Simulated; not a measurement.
Program: an electronic-structure code.

The input (input.yaml):

```yaml
crystal:
  periodic: [false, false, false]
  atoms:
    - { symbol: B, position_ang: [0.0049, 0.6572, 0.405] }
    - { symbol: O, position_ang: [-0.4341, -0.9653, 0.8582] }
    - { symbol: C, position_ang: [0.354, 0.1671, -0.9881] }
    - { symbol: H, position_ang: [0.0521, -1.0257, -0.3425] }
    - { symbol: Cl, position_ang: [-0.0124, 1.8291, 1.5679] }
    - { symbol: H, position_ang: [-0.913, -1.2414, 1.6668] }
    - { symbol: H, position_ang: [1.3392, 0.3261, -1.4013] }
    - { symbol: H, position_ang: [-0.3907, 0.2529, -1.7661] }
basis:
  gaussian: { orbitals: def2-SVP }
hamiltonian:
  xc: pbe0
neb:
  order_check: false
  images: 7
  f_tol: 0.05
  max_iterations: 60
  final_atoms:
    - { symbol: B, position_ang: [0.0049, 0.6572, 0.405] }
    - { symbol: O, position_ang: [-0.4341, -0.9653, 0.8582] }
    - { symbol: C, position_ang: [0.354, 0.1671, -0.9881] }
    - { symbol: H, position_ang: [0.0521, -1.0257, -0.3425] }
    - { symbol: Cl, position_ang: [-0.0124, 1.8291, 1.5679] }
    - { symbol: H, position_ang: [-0.913, -1.2414, 1.6668] }
    - { symbol: H, position_ang: [1.3392, 0.3261, -1.4013] }
    - { symbol: H, position_ang: [-0.3907, 0.2529, -1.7661] }
  initial_path:
    images:
      - { positions_ang: [[0.0049, 0.6572, 0.405], [-0.4341, -0.9653, 0.8582], [0.354, 0.1671, -0.9881], [0.0521, -1.0257, -0.3425], [-0.0124, 1.8291, 1.5679], [-0.913, -1.2414, 1.6668], [1.3392, 0.3261, -1.4013], [-0.3907, 0.2529, -1.7661]] }
      - { positions_ang: [[0.0049, 0.6572, 0.405], [-0.4341, -0.9653, 0.8582], [0.354, 0.1671, -0.9881], [0.0521, -1.0257, -0.3425], [-0.0124, 1.8291, 1.5679], [-0.913, -1.2414, 1.6668], [1.3392, 0.3261, -1.4013], [-0.3907, 0.2529, -1.7661]] }
      - { positions_ang: [[0.0049, 0.6572, 0.405], [-0.4341, -0.9653, 0.8582], [0.354, 0.1671, -0.9881], [0.0521, -1.0257, -0.3425], [-0.0124, 1.8291, 1.5679], [-0.913, -1.2414, 1.6668], [1.3392, 0.3261, -1.4013], [-0.3907, 0.2529, -1.7661]] }
      - { positions_ang: [[0.0049, 0.6572, 0.405], [-0.4341, -0.9653, 0.8582], [0.354, 0.1671, -0.9881], [0.0521, -1.0257, -0.3425], [-0.0124, 1.8291, 1.5679], [-0.913, -1.2414, 1.6668], [1.3392, 0.3261, -1.4013], [-0.3907, 0.2529, -1.7661]] }
      - { positions_ang: [[0.0049, 0.6572, 0.405], [-0.4341, -0.9653, 0.8582], [0.354, 0.1671, -0.9881], [0.0521, -1.0257, -0.3425], [-0.0124, 1.8291, 1.5679], [-0.913, -1.2414, 1.6668], [1.3392, 0.3261, -1.4013], [-0.3907, 0.2529, -1.7661]] }
      - { positions_ang: [[0.0049, 0.6572, 0.405], [-0.4341, -0.9653, 0.8582], [0.354, 0.1671, -0.9881], [0.0521, -1.0257, -0.3425], [-0.0124, 1.8291, 1.5679], [-0.913, -1.2414, 1.6668], [1.3392, 0.3261, -1.4013], [-0.3907, 0.2529, -1.7661]] }
      - { positions_ang: [[0.0049, 0.6572, 0.405], [-0.4341, -0.9653, 0.8582], [0.354, 0.1671, -0.9881], [0.0521, -1.0257, -0.3425], [-0.0124, 1.8291, 1.5679], [-0.913, -1.2414, 1.6668], [1.3392, 0.3261, -1.4013], [-0.3907, 0.2529, -1.7661]] }
      - { positions_ang: [[0.0049, 0.6572, 0.405], [-0.4341, -0.9653, 0.8582], [0.354, 0.1671, -0.9881], [0.0521, -1.0257, -0.3425], [-0.0124, 1.8291, 1.5679], [-0.913, -1.2414, 1.6668], [1.3392, 0.3261, -1.4013], [-0.3907, 0.2529, -1.7661]] }
      - { positions_ang: [[0.0049, 0.6572, 0.405], [-0.4341, -0.9653, 0.8582], [0.354, 0.1671, -0.9881], [0.0521, -1.0257, -0.3425], [-0.0124, 1.8291, 1.5679], [-0.913, -1.2414, 1.6668], [1.3392, 0.3261, -1.4013], [-0.3907, 0.2529, -1.7661]] }
```

Command:

```bash
$ dft run input.yaml --threads 2 --pin off --max-ram 3072MiB --backend cpu --events-out ev --progress --plain --runs-dir out
```

Q: What happens?

A: The input was rejected before any iteration.

```
Error: invalid value for `neb.final_atoms`: is identical to crystal.atoms — the two endpoints must differ for a path to exist
```
